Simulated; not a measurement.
Initial-state core-level shifts of neutral seaborgium when its valence configuration changes from [Rn] 5f14 6d4 7s2. Method: scalar-relativistic Kohn-Sham, PBE, spin-polarised, spherical densities, point nucleus; open shells are filled with parallel spins first (spin-orbit coupling, left out, can overturn this in heavy ions); computed with a radial shooting solver on a logarithmic mesh with Libxc functionals. Shifts are changes of the shell-averaged eigenvalues in eV (positive: less bound).

valence                    1s       2s       3d       4p
5f14 6d6               +1.757   +1.889   +1.878   +1.859
5f13 6d4 7s2 7p1      -10.237  -10.658  -11.191  -11.010
5f14 6d4 7p2           -3.625   -3.576   -3.580   -3.592
5f13 6d6 7s1           -5.533   -5.826   -6.379   -6.222
5f13 6d7               -4.800   -5.018   -5.576   -5.430
5f12 6d8              -11.484  -12.078  -13.230  -12.880
5f14 6d3.5 7s2 7p0.5   -1.687   -1.712   -1.707   -1.703
5f13 6d5 7s1 7p1       -8.431   -8.773   -9.322   -9.161
5f13.5 6d4 7s0.5 7p2   -7.670   -7.842   -8.107   -8.032

Time and hardware: 10 timed runs behind this needed 0.4 to 0.43 s of wall time each (median 0.42 s), on one thread (processor not recorded).
